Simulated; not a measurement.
CH₃BFNO (`NC1(F)BO1`). Charge 0, multiplicity 1.

```json
{"atom": "N1", "x (Å)": "-0.780", "y (Å)": "-0.901", "z (Å)": "-0.385"}
{"atom": "C2", "x (Å)": "0.032", "y (Å)": "-0.001", "z (Å)": "0.289"}
{"atom": "F3", "x (Å)": "-0.004", "y (Å)": "-0.136", "z (Å)": "1.654"}
{"atom": "B4", "x (Å)": "0.782", "y (Å)": "1.169", "z (Å)": "-0.303"}
{"atom": "O5", "x (Å)": "1.432", "y (Å)": "0.015", "z (Å)": "-0.132"}
{"atom": "H6", "x (Å)": "-1.732", "y (Å)": "-0.576", "z (Å)": "-0.456"}
{"atom": "H7", "x (Å)": "-0.754", "y (Å)": "-1.829", "z (Å)": "0.023"}
{"atom": "H8", "x (Å)": "1.023", "y (Å)": "2.259", "z (Å)": "-0.690"}
```

Question: What are the harmonic wavenumbers in cm⁻¹ at PBE0-D4/def2-TZVP (finite differences of forces, unscaled)? (Estimate.)

Answer: Computed: 220, 325, 448, 483, 509, 668, 775, 787, 811, 956, 1100, 1226, 1365, 1501, 1651, 2761, 3539, 3644.

Question: Is this a minimum?

Answer: Yes, all 18 modes are real.

Question: Give the ideal-gas thermochemistry at 298.15 K and 1 bar (rigid rotor, harmonic oscillator; point group C1, symmetry number 1).

Answer: Zero-point energy 136.2 kJ/mol; H(298) − E = 151.6 kJ/mol; entropy 294.4 J/(mol·K), of which translation 162.7, rotation 104.0, vibration 27.7; G(298) − E = 63.9 kJ/mol.

Wall-clock times of runs on this molecule (8 atoms): PBE0-D4/def2-TZVP relaxation, 31 s; PBE0-D4/def2-TZVP vibrational analysis, 93 s. They ran on 2 threads of AMD EPYC 7B13. The hosts were shared with other jobs. The program was a development build.
